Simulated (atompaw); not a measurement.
How hard is this Ra (Z = 88) PAW (atompaw) potential?

| Item | Value |
| --- | --- |
| Element | radium (Ra) |
| Generator | atompaw 4.2.0.5 |
| Type | PAW |
| Functional | PBEsol |
| Relativity | non-relativistic |
| Frozen core | [Xe] 4f14 5d10 |
| Valence charge | 10 |
| Reference configuration | 6s2 6p6 6d1 7s1 7p0 |
| Partial waves | 6s (bound): rc 2.20 bohr; 7s (bound): rc 3.00 bohr; 6p (bound): rc 3.00 bohr; 7p (bound, empty): rc 3.00 bohr; 6d (bound): rc 3.00 bohr; 6d channel at 1.6 Ry: rc 3.00 bohr |
| Local potential | bessel scheme, radius 3.00 bohr |
| Core correction | smooth core density matched at 1.80 bohr |
| Augmentation charge | besselshape compensation charge, radius 2.30 bohr; PAW radius 3.00 bohr; waves and projectors: custom polynom vanderbiltortho |

The pseudo-atom Hamiltonian at the reference potential is diagonalised in spherical Bessel functions j_l(qr) that vanish at 20 bohr, with q² up to the cutoff. All-electron valence levels (Ry): 6s -1.9886, 7s -0.1807, 6p -1.1650, 7p -0.0713, 6d -0.1293.

Q: How do the lowest levels (Ry) of each channel move with the cutoff, and are there ghosts?

A:

| cutoff (Ry) | s #1 | s #2 | s #3 | p #1 | p #2 | d #1 | d #2 | f #1 | f #2 | Σ f·Δε (mRy) |
| --- | --- | --- | --- | --- | --- | --- | --- | --- | --- | --- |
| 8 | -1.9784 | -0.1806 | 0.0103 | -1.1644 | -0.0710 | -0.1291 | 0.0376 | 0.0772 | 0.1827 | 24.1 |
| 10 | -1.9849 | -0.1807 | 0.0103 | -1.1645 | -0.0710 | -0.1292 | 0.0376 | 0.0772 | 0.1827 | 10.2 |
| 12 | -1.9877 | -0.1807 | 0.0103 | -1.1647 | -0.0710 | -0.1293 | 0.0376 | 0.0772 | 0.1827 | 3.3 |
| 15 | -1.9882 | -0.1807 | 0.0103 | -1.1650 | -0.0710 | -0.1293 | 0.0376 | 0.0772 | 0.1827 | 1.1 |
| 18 | -1.9882 | -0.1807 | 0.0103 | -1.1650 | -0.0710 | -0.1293 | 0.0376 | 0.0772 | 0.1827 | 0.8 |
| 21 | -1.9884 | -0.1807 | 0.0103 | -1.1650 | -0.0710 | -0.1293 | 0.0376 | 0.0772 | 0.1827 | 0.5 |
| 25 | -1.9885 | -0.1807 | 0.0103 | -1.1650 | -0.0710 | -0.1293 | 0.0376 | 0.0772 | 0.1827 | 0.1 |
| 400 | -1.9886 | -0.1807 | 0.0103 | -1.1650 | -0.0710 | -0.1293 | 0.0376 | 0.0772 | 0.1827 | 0.0 |

Result: no extra level below or beside the all-electron valence levels (s, p, d, f tested); 10 mRy is reached at 12 Ry and 1 mRy at 18 Ry.

Run time: the atompaw run behind this needed 2 s (wall time) on one thread (processor not recorded).
